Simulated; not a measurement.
Reaction (ligand exchange at the Si–N bond): `N[Si](F)(F)F` + tert-butylamine → `CC(C)(C)N[Si](F)(F)F` + NH₃

Gas-phase electronic energies from the program, PBE0-D4/def2-TZVP geometries. CBS: MP2 limit from def2 TZ/QZ plus the TZ coupled-cluster correction, frozen cores. This one scheme is used for every species. Functionals use def2-TZVPP. Each species was taken in one conformer, which may not be the lowest.

`N[Si](F)(F)F`:

Z-matrix (Å, degrees):
```
Si
F 1 1.578
F 1 1.574 2 105.7
N 1 1.672 2 115.9 3 -121.6
F 1 1.574 2 105.8 3 116.9
H 4 1.005 1 122.2 2 79.8
H 4 1.005 1 122.2 2 -80.3
```

`CC(C)(C)N`:

Cartesian coordinates in Å:
```
C -0.686 1.303 0.339
C -0.089 -0.072 0.067
C 1.097 -0.315 0.991
C 0.365 -0.159 -1.391
N -1.112 -1.067 0.394
H -1.012 1.376 1.378
H -1.554 1.483 -0.303
H 0.043 2.092 0.142
H 1.522 -1.309 0.822
H 0.782 -0.254 2.034
H 1.886 0.420 0.817
H 0.786 -1.146 -1.606
H 1.129 0.589 -1.623
H -0.479 0.003 -2.068
H -0.757 -2.000 0.217
H -1.919 -0.945 -0.208
```

`CC(C)(C)N[Si](F)(F)F`:

Cartesian coordinates in Å:
```
C -0.132 1.710 0.464
C -0.364 0.217 0.250
C -1.850 -0.105 0.369
C 0.419 -0.581 1.284
N 0.088 -0.162 -1.092
Si 1.475 -0.964 -1.567
F 2.821 -0.310 -1.059
F 1.560 -2.463 -1.079
F 1.505 -0.968 -3.144
H -0.673 2.296 -0.284
H 0.930 1.948 0.379
H -0.480 2.023 1.452
H -2.426 0.444 -0.381
H -2.230 0.176 1.354
H -2.024 -1.172 0.219
H 1.491 -0.369 1.224
H 0.266 -1.654 1.153
H 0.090 -0.311 2.289
H -0.465 0.244 -1.832
```

NH₃:

```xyz
4

N    -0.078    0.201   -0.182
H    -0.870   -0.178    0.323
H     0.375   -0.575   -0.650
H     0.573    0.553    0.508
```

Problem. Is it downhill or uphill in electronic energy at CCSD(T)/CBS, and by how much? (Best estimate.)

Solution. Computed: Downhill: ΔE = -1.0 kcal/mol.

Problem. What do these levels give: LDA (SPW92), revPBE-D4, B2PLYP, CCSD/def2-SVP, CCSD(T)/def2-SVP, HF/def2-TZVPP? (Estimate.)

Solution. The program gave: LDA (SPW92) -1.0, revPBE-D4 -1.8, B2PLYP 0.3, CCSD/def2-SVP -1.5, CCSD(T)/def2-SVP -1.9, HF/def2-TZVPP 1.9 kcal/mol.

Largest T1 diagnostic among the species: 0.011.

At CCSD(T), def2-SVP lies −0.9 kcal/mol from the extrapolated value and def2-TZVPP −0.0 kcal/mol. The D4 term adds −3.0 kcal/mol with B3LYP and −1.8 kcal/mol with PBE0; it sums over pairs of atoms, weighted by their polarisabilities, and B3LYP, whose exchange is more repulsive, gets the larger term.

B3LYP here is the variant with VWN-RPA as its local correlation; programs differ in this.

Wall times of runs on species here (4 to 19 atoms): revPBE-D4/def2-TZVPP single point (4 runs), 0.56 to 38 s each on 2 to 5 threads, plus one NVIDIA H100 GPU for one of the runs; PBE0-D4/def2-TZVPP single point (4 runs), 0.46 to 15 s each on 2 to 5 threads, plus one NVIDIA H100 GPU for one of the runs; PBE0-D4/def2-TZVP relaxation (4 runs), 2.4 to 71 s each on 2 to 5 threads, plus one NVIDIA H100 GPU for one of the runs; PBE0-D4/def2-TZVP vibrational analysis (3 runs), 7.5 s to 5.1 min each on 2 to 4 threads. The processor was AMD EPYC 7R13 (where recorded). Some hosts and some GPUs were shared with other jobs. The program was a development build.
